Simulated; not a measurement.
The numbers below are computed, except where a source is named.
Task: Code: a radial shooting solver on a logarithmic mesh with Libxc functionals. Model: non-relativistic Kohn-Sham, PBE, spin-polarised, spherical densities, point nucleus; open shells are filled with parallel spins first (spin-orbit coupling, left out, can overturn this in heavy ions). Response by self-consistent Sternheimer equations with the Hartree and adiabatic LDA kernel. For heavy and open-shell atoms this level of theory can miss by tens of per cent. Rank P2+, At3+, Br, S, Po (NIST ground configurations) by static dipole polarisability, largest first.

Result: Po 49.37, Br 22.36, S 21.22, At3+ 13.64, P2+ 9.112 bohr^3.

Run times: 5 timed runs behind this took 0.41 to 2 s of wall time each (median 0.9 s), on one thread (processor not recorded).
